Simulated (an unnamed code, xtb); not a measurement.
C3H9MgNO: which of two structures lies lower

Structure I is a singlet given by its coordinates and structure II is a singlet given by its coordinates. Both are isolated molecules in the gas phase, relaxed with PBE0-D4/def2-SVP.

I (Å):

```yaml
atoms:
  - { symbol: C, position_ang: [0.4071, -1.3796, 1.2229] }
  - { symbol: C, position_ang: [0.1045, 0.0807, 1.5431] }
  - { symbol: C, position_ang: [1.4105, -1.5632, 0.0965] }
  - { symbol: Mg, position_ang: [-1.1252, 1.5822, -0.9377] }
  - { symbol: N, position_ang: [-1.8477, 2.4554, -2.4451] }
  - { symbol: O, position_ang: [-0.4395, 0.7635, 0.4823] }
  - { symbol: H, position_ang: [0.7801, -1.8659, 2.1418] }
  - { symbol: H, position_ang: [-0.5412, -1.8858, 0.9676] }
  - { symbol: H, position_ang: [-0.5752, 0.1103, 2.4207] }
  - { symbol: H, position_ang: [1.0485, 0.5654, 1.8768] }
  - { symbol: H, position_ang: [1.6084, -2.6273, -0.1048] }
  - { symbol: H, position_ang: [2.3736, -1.0844, 0.3396] }
  - { symbol: H, position_ang: [1.0463, -1.1117, -0.8395] }
  - { symbol: H, position_ang: [-1.4079, 3.1963, -2.9829] }
  - { symbol: H, position_ang: [-2.7512, 2.2758, -2.8730] }
```

Close contacts (Å): C1–C2 1.53, C1–C3 1.52, C2–O6 1.37, Mg4–N5 1.89, Mg4–O6 1.78, C1–H7 1.10, C1–H8 1.10, C2–H9 1.11, C2–H10 1.11, C3–H11 1.10, C3–H12 1.10, C3–H13 1.10, N5–H14 1.02, N5–H15 1.02.

II (Å):

```yaml
atoms:
  - { symbol: C, position_ang: [-0.8167, -1.3185, -0.4385] }
  - { symbol: C, position_ang: [0.4606, -0.8593, -0.3268] }
  - { symbol: C, position_ang: [1.4344, -1.4831, 0.6356] }
  - { symbol: Mg, position_ang: [0.3174, 1.8858, -1.3651] }
  - { symbol: N, position_ang: [-1.2976, 1.7471, 0.0854] }
  - { symbol: O, position_ang: [0.9438, 0.1488, -1.0117] }
  - { symbol: H, position_ang: [-1.1589, -2.1785, 0.1388] }
  - { symbol: H, position_ang: [-1.4752, -0.9439, -1.2297] }
  - { symbol: H, position_ang: [-1.3351, 0.7224, 0.2488] }
  - { symbol: H, position_ang: [0.5913, 3.3226, -2.2469] }
  - { symbol: H, position_ang: [0.9992, -2.3195, 1.1985] }
  - { symbol: H, position_ang: [1.8089, -0.7252, 1.3429] }
  - { symbol: H, position_ang: [2.3095, -1.8458, 0.0734] }
  - { symbol: H, position_ang: [-1.1267, 2.1890, 0.9895] }
  - { symbol: H, position_ang: [-2.2318, 2.0429, -0.1984] }
```

Close contacts (Å): C1–C2 1.36, C2–C3 1.50, C2–O6 1.31, Mg4–N5 2.18, Mg4–O6 1.88, C1–H7 1.09, C1–H8 1.10, C3–H11 1.10, C3–H12 1.10, C3–H13 1.10, Mg4–H10 1.71, N5–H9 1.04, N5–H14 1.02, N5–H15 1.02.

Q: Estimate which is lower in electronic energy at CCSD(T)/def2-SVP + ΔMP2/def2-TZVPP, and by roughly how much.

A: The CCSD(T)/def2-SVP + ΔMP2/def2-TZVPP calculation puts structure I lower, by 6.5 kcal/mol.

The same difference at several levels:

```tsv
level	geometry	E(II) − E(I) (kcal/mol)	departure from the last row (kcal/mol)	job, with rough time for the two
PBE0-D4/def2-SVP	PBE0-D4/def2-SVP	+4.1	−2.4	optimisation, 3.4 min
HF/def2-SVP	PBE0-D4/def2-SVP	+7.0	+0.5	part of the CCSD(T) run
MP2/def2-SVP	PBE0-D4/def2-SVP	+6.9	+0.4	part of the CCSD(T) run
CCSD(T)/def2-SVP	PBE0-D4/def2-SVP	+4.7	−1.8	single point
CCSD(T)/def2-SVP + ΔMP2/def2-TZVPP	PBE0-D4/def2-SVP	+6.5		single point, 2.2 min
```

The levels shown agree on the order. The largest departure from CCSD(T)/def2-SVP + ΔMP2/def2-TZVPP is that of PBE0-D4/def2-SVP, 2.4 kcal/mol. Levels run at GFN2-xTB geometries aren't shown. The last row adds to CCSD(T) the change of the MP2 difference between the two basis sets, here +1.8 kcal/mol.

With thermal terms from frequencies at re-optimised GFN2-xTB minima (ideal gas, soft modes damped towards free rotors, one conformer each, 298.15 K, 1 atm): on the last row, ΔE + ΔZPE = +2.9, ΔH = +3.7, ΔG = +2.2 kcal/mol.

The correlated steps freeze 6 core orbitals; the last core shell of Mg is correlated, in a basis made for valence electrons. Run with the unnamed code, xtb 6.7.1; the last row on 2 threads of Arm Neoverse V1 on a shared host.

Wall times with 15 atoms in the input: unnamed code (10 runs), 0.22 s to 2 min each. They ran on 2 threads of Arm Neoverse V1. The machines were shared, so the times are rough. The unnamed code was a development build.
